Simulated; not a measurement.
Final energies of Ni(CO) in kcal/mol relative to the state "singlet", each level at its own relaxed geometry (unnamed code in def2-TZVP; open shells unrestricted; singlets unrestricted at r2SCANh, unrestricted at CAM-B3LYP). An optimiser finds the nearest stationary point, so a lower structure may exist.

The multiplicity alone is fixed; the levels may sit in different spatial states of the open shells. CCSD(T) was run as well and is left out as doubtful (T1 = 0.046).

The structure taken as zero, at CAM-B3LYP/def2-TZVP:

```xyz
3

Ni    -0.0058     0.0240    -1.4979
C      0.0007    -0.0028     0.1785
O      0.0051    -0.0212     1.3194
```
Charge 0, spin multiplicity 1.

```tsv
state	ends at CAM-B3LYP as	r2SCANh	CAM-B3LYP
singlet	bonds of the start (C∞v)	0.0	0.0
triplet	bonds of the start (Cs)	19.0	19.6
```
